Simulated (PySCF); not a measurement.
Species: C6H7NO.
Z-matrix (Å and degrees, HF/6-31G* geometry), rows numbered from 1:
```
C 
C   1  1.3216
C   2  1.4919  1  120.33
O   3  1.1968  2  121.96  1     1.96
C   3  1.5082  2  118.02  1  -178.62
C   5  1.3243  3  119.39  2  -161.76
N   5  1.4089  3  116.32  2    13.48
C   7  1.2506  5  119.43  3   133.32
H   1  1.0749  2  121.33  3  -179.56
H   1  1.0741  2  121.06  3     0.41
H   2  1.0719  1  121.67  3   179.59
H   6  1.0718  5  120.06  3    -2.17
H   6  1.0743  5  121.66  3   175.51
H   8  1.0832  7  123.23  5    -2.42
H   8  1.0779  7  119.35  5   177.93
```

Theory: HF/6-31G* geometry optimisation, gas phase (PySCF).

Take the most abundant isotopes and a rigid rotor. The values belong to one conformer with, in the numbering `[CH2:1]=[CH:2][C:3](=[O:4])[C:5](=[CH2:6])[N:7]=[CH2:8]`, C1–C2–C3–O4 2°, C2–C3–C5–C6 -162°, C3–C5–N7–C8 133°.

(1) Give the principal moments of inertia and the rotational constants in cm⁻¹.

(2) What kind of rotor is it?

(3) What does the inertial defect say?

(4) Give the other two planar moments, Paa and Pbb, and the rms extents of the mass along the axes.

(5) Give the coordinates in the principal-axis frame, origin at the centre of mass.

(6) List the rotational levels J(Ka,Kc) to J = 5 (cm⁻¹).

(7) Which lines would a microwave search look for?

(8) Estimate the classical rotational partition function at 25 K, 298.15 K and 500 K.

Results:

(1) Ia = 137.30, Ib = 334.33, Ic = 453.65 u·Å²; 505379 MHz·u·Å²/I gives 3681, 1512 and 1114 MHz, that is A = 0.12278, B = 0.05042, C = 0.03716 cm⁻¹.

(2) An asymmetric top; Ray's κ = -0.690.

(3) Not planar: Δ = Ic − Ia − Ib = -17.98 u·Å². For a rigid frame Δ = −2 Σ m c², so Σ m c² = 8.99 u·Å² lies off the ab plane: 2.09 from hydrogen and 6.90 from heavier atoms. The atom farthest from that plane is 1.11 Å away.

(4) Paa = Σ m a² = (Ib + Ic − Ia)/2 = 325.34 and Pbb = Σ m b² = (Ia + Ic − Ib)/2 = 128.31 u·Å². With the mass M = 109.05 u, the rms extents √(P/M) along a, b and c are 1.73, 1.08, 0.29 Å.

(5) The sense of each axis is arbitrary; atoms in the order of the calculation.
```json
{"atom": "C1", "mass (u)": "12.000", "a (Å)": "2.745", "b (Å)": "0.919", "c (Å)": "0.018"}
{"atom": "C2", "mass (u)": "12.000", "a (Å)": "1.436", "b (Å)": "0.876", "c (Å)": "0.196"}
{"atom": "C3", "mass (u)": "12.000", "a (Å)": "0.685", "b (Å)": "-0.392", "c (Å)": "-0.039"}
{"atom": "O4", "mass (u)": "15.995", "a (Å)": "1.237", "b (Å)": "-1.406", "c (Å)": "-0.356"}
{"atom": "C5", "mass (u)": "12.000", "a (Å)": "-0.811", "b (Å)": "-0.374", "c (Å)": "0.149"}
{"atom": "C6", "mass (u)": "12.000", "a (Å)": "-1.460", "b (Å)": "-1.518", "c (Å)": "0.310"}
{"atom": "N7", "mass (u)": "14.003", "a (Å)": "-1.414", "b (Å)": "0.896", "c (Å)": "0.243"}
{"atom": "C8", "mass (u)": "12.000", "a (Å)": "-2.444", "b (Å)": "1.138", "c (Å)": "-0.423"}
{"atom": "H9", "mass (u)": "1.008", "a (Å)": "3.303", "b (Å)": "1.822", "c (Å)": "0.188"}
{"atom": "H10", "mass (u)": "1.008", "a (Å)": "3.289", "b (Å)": "0.050", "c (Å)": "-0.303"}
{"atom": "H11", "mass (u)": "1.008", "a (Å)": "0.883", "b (Å)": "1.737", "c (Å)": "0.515"}
{"atom": "H12", "mass (u)": "1.008", "a (Å)": "-0.927", "b (Å)": "-2.447", "c (Å)": "0.271"}
{"atom": "H13", "mass (u)": "1.008", "a (Å)": "-2.514", "b (Å)": "-1.544", "c (Å)": "0.517"}
{"atom": "H14", "mass (u)": "1.008", "a (Å)": "-2.888", "b (Å)": "0.427", "c (Å)": "-1.110"}
{"atom": "H15", "mass (u)": "1.008", "a (Å)": "-2.924", "b (Å)": "2.098", "c (Å)": "-0.324"}
```

(6) Above 0(0,0):
J = 1: 1(0,1) 0.0876, 1(1,1) 0.1599, 1(1,0) 0.1732
J = 2: 2(0,2) 0.2611, 2(1,2) 0.3218, 2(1,1) 0.3616, 2(2,1) 0.5787, 2(2,0) 0.5804
J = 3: 3(0,3) 0.5174, 3(1,3) 0.5637, 3(1,2) 0.6432, 3(2,2) 0.8414, 3(2,1) 0.8496, 3(3,1) 1.2373, 3(3,0) 1.2375
J = 4: 4(0,4) 0.8524, 4(1,4) 0.8845, 4(1,3) 1.0163, 4(2,3) 1.1905, 4(2,2) 1.2139, 4(3,2) 1.5906, 4(3,1) 1.5916, 4(4,1) 2.1409, 4(4,0) 2.1409
J = 5: 5(0,5) 1.2629, 5(1,5) 1.2833, 5(1,4) 1.4786, 5(2,4) 1.6247, 5(2,3) 1.6755, 5(3,3) 2.0330, 5(3,2) 2.0366, 5(4,2) 2.5825, 5(4,1) 2.5826, 5(5,1) 3.2900, 5(5,0) 3.2900
Those of J = 1 are B + C, A + C and A + B.

(7) The dipole components are |μa| = 2.22 D, |μb| = 1.76 D, |μc| = 0.37 D. Intensities carry the squares of the components, which stand as 1.00 : 0.63 : 0.03 (a : b : c). Some of the stronger lines:

```tsv
type	branch	J(Ka,Kc)	MHz	lower level (cm⁻¹)
a	Q	3(1,2) ← 3(1,3)	2382	0.564
a	R	2(1,2) ← 1(1,1)	4854	0.160
b	Q	4(1,3) ← 4(0,4)	4912	0.852
b	Q	3(2,1) ← 3(1,2)	6188	0.643
b	Q	3(2,2) ← 3(1,3)	8326	0.564
a	R	4(3,1) ← 3(3,0)	10615	1.237
a	R	4(2,2) ← 3(2,1)	10921	0.850
a	R	4(1,3) ← 3(1,2)	11186	0.643
b	R	2(2,1) ← 1(1,0)	12156	0.173
b	R	3(2,1) ← 2(1,2)	15821	0.322
b	R	4(2,3) ← 3(1,2)	16408	0.643
b	R	4(2,2) ← 3(1,3)	19491	0.564
b	R	4(3,2) ← 3(2,1)	22217	0.850
b	R	4(4,0) ← 3(3,1)	27088	1.237
```

(8) Point group C1, symmetry number σ = 1; q = (√π/σ)·√((kT/h)³/(ABC)), k/h = 20836.6 MHz/K: 8460 at 25 K, 349000 at 298.15 K, 757000 at 500 K.

Stationary, but not proved a minimum. No vibrational averaging or centrifugal distortion is included, and the geometry carries the error of its method. Quadrupole hyperfine structure (14N) is left out.

The HF/6-31G* geometry optimisation behind this (15 atoms in its input) needed 32 s (wall time) on one thread of Arm Neoverse V2, with a peak memory of 0.54 GiB. The host was shared, so the time is rough.
